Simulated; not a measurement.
All-electron atom: Po2+ in [Hg] 6p2 (the NIST ground configuration).

Method: non-relativistic Kohn-Sham, revTPSS, spin-polarised, spherical densities, point nucleus; open shells are filled with parallel spins first (spin-orbit coupling, left out, can overturn this in heavy ions); meta-GGA in the generalised Kohn-Sham scheme; relativity is left out, which matters for an element this heavy; computed with a radial shooting solver on a logarithmic mesh with Libxc functionals.

Energy parts (eV):
| part | energy |
|---|---|
| total | -562657.03 |
| kinetic | 562530.02 |
| electron-nucleus | -1336662.77 |
| Hartree | 221662.49 |
| exchange-correlation | -10186.77 |

Orbitals (lengths in bohr, moments of r in powers of bohr; <r^-3> diverges for s and p1/2; r(90%) holds 90 % of the orbital's charge):
\begin{tabular}{lrrrrrr}
orbital & occ. & eigenvalue (eV) & <r^2> & <1/r> & <r^-3> & r(90%) \\ \hline
1s up & 1 & -83142.51 & 0.0004333 & 83.47 & - & 0.0320 \\
1s down & 1 & -83142.48 & 0.0004333 & 83.47 & - & 0.0320 \\
2s up & 1 & -14106.61 & 0.006707 & 19.70 & - & 0.116 \\
2s down & 1 & -14106.60 & 0.006707 & 19.70 & - & 0.116 \\
2p up & 3 & -13592.42 & 0.004942 & 19.73 & 21120 & 0.103 \\
2p down & 3 & -13592.40 & 0.004942 & 19.73 & 21120 & 0.103 \\
3s up & 1 & -3417.462 & 0.04106 & 7.685 & - & 0.277 \\
3s down & 1 & -3417.443 & 0.04106 & 7.685 & - & 0.277 \\
3p up & 3 & -3172.700 & 0.03768 & 7.641 & 4674 & 0.269 \\
3p down & 3 & -3172.675 & 0.03768 & 7.641 & 4674 & 0.269 \\
3d up & 5 & -2719.099 & 0.02881 & 7.580 & 840.9 & 0.242 \\
3d down & 5 & -2719.075 & 0.02881 & 7.580 & 840.9 & 0.242 \\
4s up & 1 & -794.4677 & 0.1918 & 3.405 & - & 0.589 \\
4s down & 1 & -794.4400 & 0.1918 & 3.405 & - & 0.589 \\
4p up & 3 & -685.8890 & 0.1951 & 3.321 & 1141 & 0.599 \\
4p down & 3 & -685.8555 & 0.1951 & 3.321 & 1141 & 0.599 \\
4d up & 5 & -485.9342 & 0.2003 & 3.152 & 184.6 & 0.618 \\
4d down & 5 & -485.8934 & 0.2002 & 3.152 & 184.6 & 0.618 \\
4f up & 7 & -213.7221 & 0.2094 & 2.859 & 43.52 & 0.660 \\
4f down & 7 & -213.6708 & 0.2094 & 2.860 & 43.53 & 0.660 \\
5s up & 1 & -155.5672 & 0.9122 & 1.479 & - & 1.28 \\
5s down & 1 & -155.4746 & 0.9123 & 1.478 & - & 1.28 \\
5p up & 3 & -117.9511 & 1.039 & 1.378 & 224.0 & 1.38 \\
5p down & 3 & -117.8536 & 1.038 & 1.378 & 224.0 & 1.38 \\
5d up & 5 & -55.7579 & 1.526 & 1.134 & 26.30 & 1.71 \\
5d down & 5 & -55.5115 & 1.505 & 1.139 & 26.52 & 1.70 \\
6s up & 1 & -30.2169 & 5.447 & 0.5710 & - & 3.15 \\
6s down & 1 & -28.3180 & 5.435 & 0.5769 & - & 3.16 \\
6p up & 2 & -21.7210 & 7.163 & 0.4947 & 27.04 & 3.63 \\
6p down & 0 & -19.8366 & 7.422 & 0.4899 & 26.77 & 3.73 \\
6d up & 0 & -10.3583 & 15.11 & 0.3435 & 2.213 & 5.38 \\
7s up & 0 & -9.6079 & 27.09 & 0.2553 & - & 6.93 \\
6d down & 0 & -9.2708 & 16.65 & 0.3224 & 1.780 & 5.64 \\
\end{tabular}

The highest occupied level is 6p up at -21.721 eV. Spin moment in Bohr magnetons: 2. Summed over all electrons, <r^2> = 55.55 bohr^2, which gives a Langevin (diamagnetic) susceptibility term of -44 x 10^-6 cm^3/mol. The electron density at the nucleus is 4.265e+05 e/bohr^3. The density falls to 0.001 e/bohr^3 at r = 4.12 bohr. For comparison, the ionisation energy in NIST's Atomic Spectra Database is 27 eV (semi-empirical). In exact Kohn-Sham theory the highest level is minus the ionisation energy, but local and semilocal functionals leave it too shallow, through self-interaction and a potential that decays too fast; potentials with the right tail come closer. Virial ratio -V/T = 2.00023.

The run behind this took 0.38 s (wall time) on one thread (processor not recorded).
